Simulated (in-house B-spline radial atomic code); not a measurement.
Ts⁵⁺. Computed with a B-spline radial atomic code. Model: all-electron spherical atom, spin shells full or empty, radial basis limit, no spin-orbit coupling, Breit or QED, empty-state partial waves extrapolated as (l+1/2)^-4, RPA, G0W0 and static COHSEX of the highest shell as one setting changes (uncorrelated shells keep exact exchange).

Configuration taken from the isoelectronic series.

Without the two-electron picture change, core correlation of heavy ions comes too large.

Given: element Ts; charge 5; filled core Rn; hamiltonian one-electron scalar X2C; mean-field start r2SCAN; highest l of empty states 9; nuclear rms radius 6.1289 fm; highest mean-field shell 7s.

Shell: 5f 7 7, 6d 5 5, 7s 1 1 (electrons up and down).

```csv
lowest nl shells left uncorrelated,RPA correlation energy (hartree),G0W0 level (eV),G0W0 minus most complete (meV),COHSEX level (eV),removal by RPA minus most complete (meV)
0,-11.194,-78.263,0,-80.676,0
1,-10.666,-78.263,0.3,-80.675,-0.2
2,-10.392,-78.264,-0.5,-80.677,0.7
3,-9.6603,-78.262,1,-80.674,-0.5
4,-9.4447,-78.265,-2.2,-80.682,2.8
5,-8.7684,-78.264,-0.7,-80.682,1.6
6,?,?,?,?,?
7,?,?,?,?,?
8,-6.8219,-78.265,-1.5,-80.699,3.3
9,-5.7477,-78.246,17.3,-80.67,-16.3
10,-4.1534,-78.181,81.8,-80.579,-61
11,-4.0029,-78.201,62,-80.625,-41.5
12,-3.5025,-78.209,53.6,-80.662,-34.6
13,-2.6025,-78.178,84.7,-80.587,-69.6
14,-2.4142,-78.247,16.4,-80.713,-11.6
15,-0.98419,-77.891,371.6,-80.131,-261.1
16,-0.64173,-77.955,308.4,-80.257,-243.4
17,-0.036918,-76.887,1376.1,-77.92,-1712.8
```

Problem. What follows for lowest nl shells left uncorrelated = 6?

Solution. RPA correlation energy -7.6124 hartree; G0W0 level -78.255 eV; G0W0 minus most complete 7.6 meV; COHSEX level -80.668 eV; removal by RPA minus most complete -5.3 meV.

Problem. What follows for lowest nl shells left uncorrelated = 7?

Solution. RPA correlation energy -7.4189 hartree; G0W0 level -78.266 eV; G0W0 minus most complete -2.6 meV; COHSEX level -80.692 eV; removal by RPA minus most complete 4.7 meV.

Run times: 18 timed runs behind this needed 3.4 to 29 s of wall time each (median 16 s), on one thread of Arm Neoverse N1. The hosts were shared with other jobs.
